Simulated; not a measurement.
Species: the technetium ion Tc7+. Configuration: [Ar] 3d10 4s2 4p(1/2: 1, 3/2: 4) 4d(3/2: 1, 5/2: 0) (not the ground configuration). Method: Dirac Kohn-Sham, BLYP, spin-unpolarised, spherical densities, finite nucleus; Fermi nuclear charge, rms radius 4.4112 fm; computed with a radial shooting solver on a logarithmic mesh with Libxc functionals.

Spin-orbit splittings of the eigenvalues, e(l+1/2) - e(l-1/2), with zeta = 2 splitting/(2l+1) and mean radii in bohr:

shell  occ.  splitting (eV)  zeta (eV)  <r> j=l-1/2  <r> j=l+1/2
2p        6           118.3      78.90       0.1271       0.1317
3p        6           19.87      13.25       0.4083       0.4188
3d       10           3.835      1.534       0.3953       0.3988
4p        5           3.527      2.351        1.070        1.092
4d        1          0.5261     0.2104        1.264        1.271

The run behind this took 0.09 s (wall time) on one thread (processor not recorded).
